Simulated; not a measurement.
Relaxation of a periodic cell of 15 atoms, LiH9O5 (contents 4 H2O + 1 Li + 1 OH, density as packed 0.97 g/cm³ with natural masses), to a largest force component of 0.3 eV/Å in at most 15 steps.

Level of theory: DFT LDA, scalar-relativistic, plane waves, PAW. Settings: accuracy low, cutoff 420 eV, k mesh 1x1x1, fermi-dirac smearing 0.02 eV, no spin polarisation.

```xyz
15
Lattice="5.4737 0.0000 0.0000 0.0000 5.4737 0.0000 0.0000 0.0000 5.4737" Properties=species:S:1:pos:R:3:forces:R:3
O 3.638 2.702 1.636 0.54 -0.41 0.65
H 3.765 3.487 1.083 -0.63 -0.16 -0.77
H 3.584 1.974 0.999 -0.35 0.27 -0.72
O 5.270 3.990 3.249 1.16 1.36 -1.01
H 4.317 4.156 3.218 -1.25 -0.37 0.83
H 5.351 3.050 3.026 -0.16 -0.23 0.20
O 2.747 0.771 3.399 -0.10 0.19 -0.39
H 2.148 0.144 2.968 -0.14 -0.62 0.53
H 3.462 0.891 2.758 0.15 0.56 0.13
O 1.065 2.139 5.307 -1.27 0.20 0.81
H 0.822 1.311 5.749 -0.31 -0.58 0.42
H 1.802 1.889 4.730 1.07 0.35 -0.63
Li 0.162 4.691 0.734 0.55 -1.15 -0.42
O 2.619 3.646 4.344 0.57 0.44 0.17
H 2.332 3.114 3.573 0.17 0.14 0.21
```

Where does it end, and by what steps?

It did not converge within its limit. Limits of this set-up: coarse k mesh, low accuracy level. After 14 steps the energy has fallen by 5.609 eV; Li13 moved furthest, 2.02 Å. Joined: O1–Li13, O4–Li13, O10–Li13.

| step | energy less start (eV) | largest force component (eV/Å) | accepted |
| --- | --- | --- | --- |
| 0 | 0.0000 | 1.365 | yes |
| 1 | -1.1271 | 1.350 | yes |
| 2 | -1.8847 | 1.360 | yes |
| 3 | -2.4738 | 1.295 | yes |
| 4 | -3.0011 | 1.524 | yes |
| 5 | -3.4707 | 1.649 | yes |
| 6 | -3.8511 | 1.190 | yes |
| 7 | -4.2662 | 0.640 | yes |
| 8 | -4.6185 | 0.478 | yes |
| 9 | -4.8007 | 0.782 | yes |
| 10 | -4.9742 | 0.521 | yes |
| 11 | -5.1652 | 0.697 | yes |
| 12 | -5.2885 | 0.725 | yes |
| 13 | -5.4449 | 0.536 | yes |
| 14 | -5.6094 | 0.724 | yes |

```xyz
15
Lattice="5.4737 0.0000 0.0000 0.0000 5.4737 0.0000 0.0000 0.0000 5.4737" Properties=species:S:1:pos:R:3
O 3.845 2.806 0.916
H 3.446 3.634 0.358
H 3.179 2.109 0.662
O 5.236 3.750 3.651
H 4.298 4.111 3.925
H 5.046 3.188 2.850
O 2.474 0.996 3.275
H 2.886 0.209 3.836
H 3.162 1.511 2.816
O 1.294 1.760 5.326
H 1.189 0.921 5.809
H 1.742 1.511 4.411
Li -0.108 2.909 -0.170
O 3.073 4.529 4.730
H 2.320 4.011 4.375
```

Run time: 11 s on 1 thread of Arm Neoverse V1, on a shared host, peak memory 0.28 GiB.
